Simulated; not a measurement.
**A relaxation, step by step**

C2H8OSi, closed shell, PBE0-D4/def2-TZVP. Settings:

```yaml
hamiltonian: {xc: pbe0, dispersion: d4}
relax: {f_tol: 0.005, max_steps: 200}
```

Start, a step off a saddle point along its unstable mode:

```json
{"atom": "Si1", "x (Å)": "-0.3960", "y (Å)": "0.1019", "z (Å)": "-0.6333"}
{"atom": "O2", "x (Å)": "0.5645", "y (Å)": "1.5881", "z (Å)": "0.7599"}
{"atom": "C3", "x (Å)": "1.0965", "y (Å)": "-0.1273", "z (Å)": "-1.3789"}
{"atom": "H4", "x (Å)": "1.1732", "y (Å)": "1.3583", "z (Å)": "0.4015"}
{"atom": "H5", "x (Å)": "-1.3961", "y (Å)": "1.1260", "z (Å)": "-1.0621"}
{"atom": "C6", "x (Å)": "-1.0791", "y (Å)": "-0.9955", "z (Å)": "0.7250"}
{"atom": "H7", "x (Å)": "0.6169", "y (Å)": "1.2351", "z (Å)": "1.6606"}
{"atom": "H8", "x (Å)": "1.3777", "y (Å)": "0.4517", "z (Å)": "-2.2597"}
{"atom": "H9", "x (Å)": "1.7298", "y (Å)": "-0.9713", "z (Å)": "-1.1382"}
{"atom": "H10", "x (Å)": "-1.7123", "y (Å)": "-0.4933", "z (Å)": "1.4616"}
{"atom": "H11", "x (Å)": "-0.2808", "y (Å)": "-1.5299", "z (Å)": "1.2456"}
{"atom": "H12", "x (Å)": "-1.6943", "y (Å)": "-1.7441", "z (Å)": "0.2180"}
```

```csv
step,energy less the last (meV),largest force component (eV/Å)
1,2412.5,21.421
2,11.3,0.282
3 (rejected trial),13.5,0.449
4,3.9,0.235
5,1.7,0.126
6,0.7,0.022
7,0.4,0.018
8,0.2,0.012
9,0.1,0.016
10 (rejected trial),86.0,1.740
11 (rejected trial),0.2,0.028
12,0.0,0.004
13 (rejected trial),0.0,0.005
14,0.0,0.002
```

Step 2, positions (Å) and forces (eV/Å):

| atom | x | y | z | Fx | Fy | Fz |
| --- | --- | --- | --- | --- | --- | --- |
| Si1 | -0.369 | 0.127 | -0.611 | -0.282 | -0.063 | 0.191 |
| O2 | 0.447 | 1.649 | 0.909 | 0.147 | -0.097 | 0.036 |
| C3 | 1.067 | -0.211 | -1.470 | 0.060 | 0.156 | -0.018 |
| H4 | 1.266 | 1.468 | 0.406 | -0.110 | 0.059 | 0.081 |
| H5 | -1.374 | 1.110 | -1.092 | 0.154 | -0.031 | -0.015 |
| C6 | -1.068 | -1.007 | 0.704 | 0.012 | -0.052 | -0.150 |
| H7 | 0.595 | 1.283 | 1.792 | -0.038 | 0.056 | -0.102 |
| H8 | 1.370 | 0.386 | -2.325 | -0.011 | -0.124 | 0.016 |
| H9 | 1.727 | -1.026 | -1.192 | -0.002 | 0.011 | -0.052 |
| H10 | -1.678 | -0.478 | 1.440 | 0.050 | 0.042 | -0.032 |
| H11 | -0.275 | -1.552 | 1.220 | 0.006 | 0.017 | 0.000 |
| H12 | -1.709 | -1.750 | 0.218 | 0.014 | 0.025 | 0.045 |

Last step (14):

```xyz
12
angstrom
Si -0.3685 0.1000 -0.6239
O 0.4087 1.6574 0.9408
C 1.0771 -0.2201 -1.4732
H 1.2407 1.5393 0.4527
H -1.3293 1.1088 -1.1232
C -1.0631 -1.0191 0.6932
H 0.5670 1.3045 1.8236
H 1.3588 0.3461 -2.3538
H 1.7408 -1.0367 -1.2101
H -1.5811 -0.4548 1.4716
H -0.2686 -1.6125 1.1512
H -1.7825 -1.7130 0.2512
```

Hardware: 4 CPU threads of an AMD EPYC, shared host. Wall time about 110 s.
